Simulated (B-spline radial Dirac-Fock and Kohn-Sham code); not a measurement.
# Ir¹⁶⁺: L3-M45M45 lines in intermediate coupling

System: Ir¹⁶⁺ in the configuration [Kr] 4d10 4f13 5s2.

Input of the calculation (task.json; shells as n, l, electrons):

```json
{"items": [{
  "Z": 77,
  "q": 16,
  "cfg": [[1, 0, 2], [2, 0, 2], [2, 1, 6], [3, 0, 2], [3, 1, 6], [3, 2, 10], [4, 0, 2], [4, 1, 6], [4, 2, 10], [4, 3, 13], [5, 0, 2]],
  "A": 193,
  "rrms": 5.4032,
  "do": ["binding", "quiet", "double"]
}]}
```

Run with: `python xray_run.py task.json out`

The computed values come from a radial finite-basis atomic code: Dirac-Fock energy differences between relaxed states, corrected for Breit and QED terms. The two-hole levels come from diagonalising the Coulomb interaction among the jj configurations; intensities are independent-particle Coulomb rates. Kinetic energies are from the vacuum level. The model has no electron correlation. Open outer shells are spectators and are not coupled to the holes.

| kinetic energy (eV) | J | leading jj holes (weight) | leading LS term (weight) | intensity (%) |
| --- | --- | --- | --- | --- |
| 6504.8 | 0 | M4M4 (0.99) | ¹S0 (0.50) | 0.6 |
| 6529.7 | 2 | M4M4 (0.99) | ³F2 (0.60) | 2.8 |
| 6595.6 | 4 | M4M5 (0.99) | ¹G4 (0.86) | 48.4 |
| 6596.8 | 1 | M4M5 (1.00) | ³P1 (1.00) | 0.6 |
| 6601.5 | 2 | M4M5 (0.99) | ³P2 (0.51) | 5.9 |
| 6611.3 | 3 | M4M5 (1.00) | ³F3 (1.00) | 7.8 |
| 6656.0 | 0 | M5M5 (0.99) | ³P0 (0.50) | 1.4 |
| 6676.0 | 2 | M5M5 (1.00) | ¹D2 (0.49) | 8.3 |
| 6684.9 | 4 | M5M5 (0.99) | ³F4 (0.86) | 24.3 |

The strongest line, by its leading LS label ¹G4, lies at 6595.6 eV. The mean weight of the leading component is 0.99 in jj and 0.70 in LS coupling, so jj labels describe these levels better.
